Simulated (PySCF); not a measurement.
## From wB97X-D/pcSseg-2 to CAM-B3LYP/pcSseg-2: the mean 15N shielding of 7 molecules

All runs: PySCF with density fitting, gas phase, non-relativistic, closed shells, each molecule at its own PBE0-D3(BJ)/def2-SVP geometry. Shieldings use GIAOs. wB97X-D: range-separated exact exchange; CAM-B3LYP: range-separated exact exchange.

Mean 15N shielding (ppm):

```json
{"molecule": "CNB(C)O", "wB97X-D/pcSseg-2": "185.2", "CAM-B3LYP/pcSseg-2": "182.3"}
{"molecule": "C=C[B@@H-]([NH3+])O", "wB97X-D/pcSseg-2": "209.1", "CAM-B3LYP/pcSseg-2": "207.3"}
{"molecule": "[BH2-]1COC[NH2+]1", "wB97X-D/pcSseg-2": "197.8", "CAM-B3LYP/pcSseg-2": "195.8"}
{"molecule": "N#CC([SiH3])=C=S", "wB97X-D/pcSseg-2": "-71.6", "CAM-B3LYP/pcSseg-2": "-72.7"}
{"molecule": "C=CO[BH2-][NH3+]", "wB97X-D/pcSseg-2": "216.0", "CAM-B3LYP/pcSseg-2": "214.7"}
{"molecule": "C#C[Si@H]([SiH3])C#N", "wB97X-D/pcSseg-2": "-110.7", "CAM-B3LYP/pcSseg-2": "?"}
{"molecule": "[NH3+][B@H-]1CCO1", "wB97X-D/pcSseg-2": "203.2", "CAM-B3LYP/pcSseg-2": "201.0"}
```

Question: Predict the missing value of `C#C[Si@H]([SiH3])C#N` from the other molecules.

Answer: The functional change moves the other 6 molecules by -1.9 ppm on average (standard deviation 0.6), which puts `C#C[Si@H]([SiH3])C#N` at -110.7 − 1.9 = -112.6 ppm. A straight line through the pairs, y = 0.997x − 1.42, gives -111.8 ppm. The run gave -109.9 ppm: the mean change misses by 2.7, the line by 1.9 ppm.

Question: Which of the two rules would one have trusted beforehand?

Answer: Leaving out each listed molecule in turn and predicting it from the rest, the mean change misses by 0.58 ppm on average and the line by 2.78; so the mean change, and for `C#C[Si@H]([SiH3])C#N` it wasn't the closer one.

Question: Is the change the same for all, and does it alter the order of the molecules?

Answer: Among the 6 molecules with both values given it runs from -2.9 ppm for `CNB(C)O` to -1.1 ppm for `N#CC([SiH3])=C=S`; `C#C[Si@H]([SiH3])C#N` moves by +0.8 ppm, outside this range. The change is not of one sign for all. No pair among the 6 changes order.

Neither level serves as a reference here, and other classes of molecule may behave otherwise.

Wall time of the runs with 9 to 13 atoms in the input: wB97X-D/pcSseg-2 NMR shielding (7 runs), 36 to 52 s each; CAM-B3LYP/pcSseg-2 NMR shielding (7 runs), 37 to 52 s each. They ran on one thread of various Arm Neoverse and Intel Xeon processors. Each time covers all that its run computed. The hosts were shared, so the times are rough.
